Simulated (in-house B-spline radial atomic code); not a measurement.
Whole-atom quantities along the 108-electron series, configuration [Rn] 5f14 6d6 7s2. Breit and QED terms are first order and not part of the total energy; the density at the nucleus is averaged over the nuclear charge. Computed with a B-spline radial code for spherical atoms: Dirac-Hartree-Fock, average of the configuration, finite nuclei.

For ions that NIST doesn't list, the configuration is carried over from the isoelectronic series.

```csv
ion,Z,E/Z² (Eh),Σ<r²> (bohr²),n(0)/Z³ (bohr⁻³),Lamb diamagnetic shielding (ppm),repulsion over attraction,Breit energy (eV),vacuum polarisation (eV),Dirac less non-relativistic energy (Eh)
Hs,108,-3.6726,83.604,16.371,19149.1,0.12757,1817.43,-605.95,-5283.57
Mt+,109,-3.6971,71.653,17.26,19532.3,0.12638,1884.46,-646.74,-5541.56
Ds2+,110,-3.7219,63.672,18.26,19925.3,0.12512,1953.84,-690.77,-5811.75
Rg3+,111,-3.7471,57.701,19.423,20330,0.1238,2025.75,-738.64,-6095.2
Cn4+,112,-3.7726,52.947,20.615,20744.7,0.12245,2100.11,-789.75,-6391.18
Fl6+,114,?,?,?,?,?,?,?,?
Mc7+,115,?,?,?,?,?,?,?,?
Lv8+,116,?,?,?,?,?,?,?,?
Ts9+,117,-3.9061,37.944,28.221,23015.2,0.11519,2514.34,-1111.84,-8092.49
Og10+,118,-3.9342,35.907,30.141,23515.2,0.11366,2606.71,-1192.48,-8482.6
```

Question: Fill in the row of Fl6+.

Answer: E/Z² (Eh): -3.8248; Σ<r²> (bohr²): 45.665; n(0)/Z³ (bohr⁻³): 23.292; Lamb diamagnetic shielding (ppm): 21610.8; repulsion over attraction: 0.11964; Breit energy (eV): 2256.89; vacuum polarisation (eV): -904.09; Dirac less non-relativistic energy (Eh): -7025.09.

Question: Fill in the row of Mc7+.

Answer: E/Z² (Eh): -3.8515; Σ<r²> (bohr²): 42.764; n(0)/Z³ (bohr⁻³): 24.847; Lamb diamagnetic shielding (ppm): 22064.7; repulsion over attraction: 0.11818; Breit energy (eV): 2339.65; vacuum polarisation (eV): -968.41; Dirac less non-relativistic energy (Eh): -7365.01.

Question: Fill in the row of Lv8+.

Answer: E/Z² (Eh): -3.8785; Σ<r²> (bohr²): 40.213; n(0)/Z³ (bohr⁻³): 26.443; Lamb diamagnetic shielding (ppm): 22531.7; repulsion over attraction: 0.1167; Breit energy (eV): 2425.35; vacuum polarisation (eV): -1037.19; Dirac less non-relativistic energy (Eh): -7720.08.

Question: With what power of Z does the column «Breit energy (eV)» change over this range?

Answer: A fit of the logarithm of its size against log Z from Z = 108 to 118 has slope 4.07.

Timing: 20 timed runs behind this took 0.11 to 2.1 s of wall time each (median 0.76 s), on one thread (processor not recorded).
